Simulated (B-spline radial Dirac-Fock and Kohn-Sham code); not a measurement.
# Atomic neptunium: differential elastic cross section for electrons at 69.9 keV

Model: relativistic (Dirac) partial waves in the static field of the Dirac-Fock atom with Furness-McCarthy exchange, without polarisation or absorption potentials. Program: a radial B-spline solver.

| θ (°) | dσ/dΩ (a₀²/sr) | Sherman function |
| --- | --- | --- |
| 5 | 4.65 | 0.000 |
| 10 | 0.527 | 0.000 |
| 15 | 0.144 | -0.001 |
| 20 | 0.0550 | 0.001 |
| 25 | 0.0252 | 0.009 |
| 30 | 0.0133 | 0.024 |
| 35 | 0.00783 | 0.043 |
| 40 | 0.00498 | 0.063 |
| 45 | 0.00338 | 0.078 |
| 50 | 0.00242 | 0.082 |
| 55 | 0.00182 | 0.072 |
| 60 | 0.00143 | 0.048 |
| 65 | 0.00116 | 0.009 |
| 70 | 0.000962 | -0.041 |
| 75 | 0.000819 | -0.100 |
| 80 | 0.000712 | -0.163 |
| 85 | 0.000629 | -0.228 |
| 90 | 0.000564 | -0.291 |
| 95 | 0.000512 | -0.348 |
| 100 | 0.000470 | -0.398 |
| 105 | 0.000437 | -0.438 |
| 110 | 0.000410 | -0.468 |
| 115 | 0.000387 | -0.486 |
| 120 | 0.000369 | -0.493 |
| 125 | 0.000354 | -0.490 |
| 130 | 0.000342 | -0.476 |
| 135 | 0.000332 | -0.453 |
| 140 | 0.000324 | -0.421 |
| 145 | 0.000318 | -0.383 |
| 150 | 0.000313 | -0.338 |
| 155 | 0.000309 | -0.289 |
| 160 | 0.000306 | -0.236 |
| 165 | 0.000303 | -0.179 |
| 170 | 0.000302 | -0.121 |
| 175 | 0.000301 | -0.061 |

The total elastic cross section is 1.40 a₀², the first transport cross section 0.0118 a₀² and the second, weighted with (3/2) sin²θ, 0.0239 a₀². The mean deflection is ⟨1 − cos θ⟩ = 0.00843, and 0.18 % of the collisions scatter beyond 90°.

Values without a named source are computed, but for edge energies of neutral atoms, which are taken from tables.
